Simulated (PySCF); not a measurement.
A series of substituents X on one scaffold: SiF3-X. Isolated molecules, 0 K electronic values unless said otherwise. Strings in code marks are SMILES.

The four lowest singlet excitations (Tamm–Dancoff). Calculation: PBE-D3(BJ)/def2-TZVP run with PySCF. Excitations are Tamm–Dancoff values on a coarser integration grid. The basis has no diffuse functions, so Rydberg states are missing or too high.

```json
[
 {"state": "S1", "energy (eV)": "7.64", "wavelength (nm)": "162", "oscillator strength": "0.037"},
 {"state": "S2", "energy (eV)": "7.64", "wavelength (nm)": "162", "oscillator strength": "0.037"},
 {"state": "S3", "energy (eV)": "7.79", "wavelength (nm)": "159", "oscillator strength": "0.128"},
 {"state": "S4", "energy (eV)": "7.99", "wavelength (nm)": "155", "oscillator strength": "0.000"}
]
```

Task: Which member gives these states?
A) `F[Si](F)(F)[SeH]`
B) `C[Si](F)(F)F`
C) `F[SiH](F)F`
D) `F[Si](F)(F)[GeH3]`

Result: D, `F[Si](F)(F)[GeH3]`
